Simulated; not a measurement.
The numbers below are computed, except where a source is named.
Neutral tennessine, 117 electrons, occupied as [Rn] 5f14 6d10 7s1 7p6 (a chosen configuration; the ground configuration is not known). Level of theory: Dirac Kohn-Sham, PBE, spin-unpolarised, spherical densities, finite nucleus; Fermi nuclear charge, rms radius 6.13 fm (estimated from 0.836 A^(1/3) + 0.57 fm) (a radial shooting solver on a logarithmic mesh with Libxc functionals).

Normalised radial functions P(r) = r R(r) (large component), r in bohr:

```
   r/bohr * 5f7/2, o 6d3/2, + 7p1/2 (the largest magnitude, 1.42, reaches the edge; | marks zero, & curves that meet)
 0.001317                             &+
 0.001814                             &+
 0.002478                             &+
 0.003413                             &+
   0.0047                             &+
 0.006472                             & +
 0.008913                             & +
  0.01227                             *o+
   0.0169                             *o+
  0.02328                             *+o
  0.03206                             +* o
  0.04415                           + | *  o
   0.0608                          +  |   *o
  0.08306                           + |   o   *
   0.1144                            o| +          *
   0.1575                       o     |   +           *
   0.2169                       o     |+         *
   0.2987                        + *  |  o
   0.4114         *                +  |         o
   0.5665  *                          |    &
   0.7802        *          o         |      +
    1.074          o        *       + |
     1.48             o  +         *  |
    2.021              +     o       *|
    2.784                   +      o  *
    3.834                        +   o*
    5.279                            +&
     7.27                             &
    10.01                             &
```

5f7/2: eigenvalue -135.40 eV, 1 radial node at r = 0.283 bohr, <r> = 0.634 bohr, 90 % of the charge inside 0.945 bohr. 6d3/2: eigenvalue -35.878 eV, 3 radial nodes at r = 0.108, 0.274, 0.630 bohr, <r> = 1.30 bohr, 90 % of the charge inside 1.89 bohr. 7p1/2: eigenvalue -13.570 eV, 5 radial nodes at r = 0.0319, 0.0995, 0.227, 0.472, 1.02 bohr, <r> = 2.17 bohr, 90 % of the charge inside 3.17 bohr.

Timing: the run behind this took 0.24 s of wall time on one thread (processor not recorded).
